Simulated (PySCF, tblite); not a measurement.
Isomers of C2H9NO3Si3, one GFN2-xTB conformer each. Single-point energies are computed at PBE0/pcSseg-1 (PySCF, gas phase, no added dispersion term), electronic only.

```json
{"SMILES": "NC(=O)[C@@H]1[SiH2]O[Si@@H]1O[SiH3]", "GFN2-xTB relative energy (kJ/mol)": "280.6"}
{"SMILES": "C/N=C/[SiH]1O[SiH2]O[SiH2]O1", "GFN2-xTB relative energy (kJ/mol)": "0.0"}
```

Conformers: `[NH2:1][C:2](=[O:3])[C@@H:4]1[SiH2:5][O:6][Si@@H:7]1[O:8][SiH3:9]` with H–N1–C2–O3 178° and 2°, N1–C2–C4–Si5 -143°, O6–Si7–O8–Si9 -56°; `[CH3:1]/[N:2]=[CH:3]/[SiH:4]1[O:5][SiH2:6][O:7][SiH2:8][O:9]1` with N2–C3–Si4–O5 120°.

**Question.** What does PBE0/pcSseg-1 give for the same structures?

**Answer.** 
```tsv
SMILES	PBE0/pcSseg-1 E (Eh)	PBE0/pcSseg-1 (kJ/mol)	GFN2-xTB (kJ/mol)	point group
C/N=C/[SiH]1O[SiH2]O[SiH2]O1	-1229.92718	0.0	0.0	–
NC(=O)[C@@H]1[SiH2]O[Si@@H]1O[SiH3]	-1229.87499	137.0	280.6	C1
```

Both levels put the same isomer lowest. As drawn, the lower has a C=N bond, which the higher lacks; the higher has a four-membered ring, a C=O bond and an N–H bond, which the lower lacks.

**Question.** Which frontier levels, dipoles and rotational constants go with these structures?

**Answer.** 
```json
{"SMILES": "C/N=C/[SiH]1O[SiH2]O[SiH2]O1", "HOMO (eV, PBE0/pcSseg-1)": "-7.09", "LUMO (eV)": "-0.77", "dipole (D)": "1.41", "A, B, C (MHz)": "2081, 576.3, 490.8"}
{"SMILES": "NC(=O)[C@@H]1[SiH2]O[Si@@H]1O[SiH3]", "HOMO (eV, PBE0/pcSseg-1)": "-7.66", "LUMO (eV)": "-0.16", "dipole (D)": "4.50", "A, B, C (MHz)": "1181, 1046, 714.0"}
```

**Question.** What happens when harmonic zero-point energies from GFN2-xTB frequencies are added?

**Answer.** 
| SMILES | ZPE (kJ/mol) | electronic (kJ/mol) | with ZPE (kJ/mol) |
| --- | --- | --- | --- |
| C/N=C/[SiH]1O[SiH2]O[SiH2]O1 | 298.4 | 0.0 | 0.0 |
| NC(=O)[C@@H]1[SiH2]O[Si@@H]1O[SiH3] | 290.2 | 137.0 | 128.8 |

The zero-point energies span 8.2 kJ/mol. The order is unchanged.

Wall time of the runs with 18 atoms in the input: PBE0/pcSseg-1 NMR shielding in PySCF (2 runs), 43 to 50 s each. They ran on one thread of Arm Neoverse V2. Each time covers all that its run computed. The hosts were shared with other jobs.
